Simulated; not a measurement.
Task: These are the eigenvalues of the occupied orbitals of an atom or ion with whole-number occupations (eV). Method: scalar-relativistic Kohn-Sham, PBEsol, spin-polarised, spherical densities, point nucleus; computed with a radial shooting solver on a logarithmic mesh with Libxc functionals.

orbital  eigenvalue
1s up     -175144.1
1s down   -175144.1
2s up     -35056.77
2s down   -35056.66
2p up     -26856.94
2p down   -26856.84
3s up     -9316.366
3s down   -9316.310
3p up     -7120.542
3p down   -7120.486
3d up     -5715.052
3d down   -5714.966
4s up     -2626.641
4s down   -2626.538
4p up     -1916.729
4p down   -1916.631
4d up     -1381.464
4d down   -1381.351
4f up     -869.0512
4f down   -868.9420
5s up     -679.7521
5s down   -679.5189
5p up     -446.5987
5p down   -446.3838
5d up     -255.5033
5d down   -255.2736
6s up     -143.2601
6s down   -142.2671
6p up      -84.2874
6p down    -82.3088
5f up      -80.3675
5f down    -79.8578
6d up      -39.2525
7s up      -37.7759
6f up      -13.1699

Which element is it, and in what charge state? The configuration may be excited. Open shells, if any, are filled with parallel spins first.

Result: Z = 108, hassium, charge +3: Hs3+ in [Rn] 5f14 6d3 7s1 6f1. The list shows which subshells hold electrons but not how many an open one holds; the 1s level, -6436.4 hartree, gives Z - s = 113.5 by -(Z - s)^2/2, which with screening and relativity narrows Z to a few neighbours, and the depths of the outer levels then fix element, charge and occupations together.

Cost: the calculation behind this took 0.47 s of wall time on one thread (processor not recorded).
